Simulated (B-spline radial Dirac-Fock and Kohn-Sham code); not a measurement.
# Compton profile of Lr⁸⁷⁺

System: Lr⁸⁷⁺, configuration [Ne] 3s2 3p4.

Calculated with a radial atomic solver, using the impulse approximation on Dirac-Fock densities. pz is in atomic units of momentum; subshell profiles are per electron, for a selection of subshells; open shells are spread over both j values by their weights.

```tsv
pz	J total	J 2s1/2	J 2p1/2	J 3s1/2	J 3p3/2
0	0.3337	0.0220	0.0104	0.0450	0.0296
0.87	0.3330	0.0220	0.0104	0.0447	0.0296
1.3	0.3320	0.0219	0.0104	0.0442	0.0296
1.8	0.3305	0.0219	0.0104	0.0435	0.0296
2.6	0.3269	0.0217	0.0104	0.0420	0.0296
3.7	0.3201	0.0214	0.0104	0.0392	0.0295
5.3	0.3063	0.0208	0.0104	0.0339	0.0289
7.6	0.2799	0.0196	0.0104	0.0252	0.0271
11	0.2328	0.0172	0.0103	0.0139	0.0217
16	0.1673	0.0132	0.0100	0.00547	0.0117
22	0.1160	0.00855	0.00930	0.00393	0.00396
32	0.07334	0.00335	0.00738	0.00301	0.00163
46	0.03954	0.000855	0.00449	0.000753	0.00131
66	0.01736	0.000518	0.00190	0.000135	0.000457
95	0.007017	0.000433	0.000565	0.000116	8.30e-05
```

J(0) = 0.3337. The 3s1/2 subshell gives the largest part, 27 %.

Mean momentum ⟨p⟩ by subshell (a.u.): 1s1/2 142, 2s1/2 50.6, 2p1/2 64.7, 2p3/2 47.9, 3s1/2 26.3, 3p1/2 31.0, 3p3/2 26.1.
